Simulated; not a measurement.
The numbers below are computed, except where a source is named.
Isoelectronic series with 9 electrons, all held in the configuration [He] 2s2 2p5, which need not be the ground one along the series. Code: a radial shooting solver on a logarithmic mesh with Libxc functionals. Model: scalar-relativistic Kohn-Sham, PBE, spin-polarised, spherical densities, finite nucleus; open shells are filled with parallel spins first (spin-orbit coupling, left out, can overturn this in heavy ions); Fermi nuclear charge, rms radius of each element as measured or else 0.836 A^(1/3) + 0.57 fm. Total energies (hartree) and orbital eigenvalues (Ry):

| ion | E (hartree) | 2p down | 2p up | 2s down | 2s up |
|---|---|---|---|---|---|
| F | -99.75930 | -0.75154 | -0.87124 | -2.12897 | -2.25433 |
| Cl8+ | -433.58303 | -27.56045 | -27.91130 | -31.81596 | -32.12261 |
| Mn16+ | -1012.18333 | -86.83927 | -87.41985 | -94.44803 | -94.93696 |
| As24+ | -1841.08781 | -178.7492 | -179.5607 | -190.7585 | -191.4326 |
| Nb32+ | -2928.66083 | -303.8314 | -304.8762 | -322.2083 | -323.0724 |
| In40+ | -4286.38729 | -462.8415 | -464.1227 | -490.8885 | -491.9494 |
| La48+ | -5929.5094 | -656.7424 | -658.2637 | -699.6545 | -700.9210 |
| Tb56+ | -7877.9755 | -886.7115 | -888.4777 | -952.3464 | -953.8293 |
| Ta64+ | -10157.7975 | -1154.154 | -1156.171 | -1254.118 | -1255.831 |
| Tl72+ | -12803.5047 | -1460.722 | -1462.996 | -1612.000 | -1613.960 |
| Ac80+ | -15860.9512 | -1808.336 | -1810.875 | -2035.662 | -2037.889 |
| Bk88+ | -19393.4571 | -2199.214 | -2202.027 | -2538.880 | -2541.398 |
| Db96+ | -23489.9207 | -2635.910 | -2639.008 | -3141.725 | -3144.565 |

Cost: 13 timed runs behind this took 0.12 to 0.14 s of wall time each (median 0.12 s), on one thread (processor not recorded).
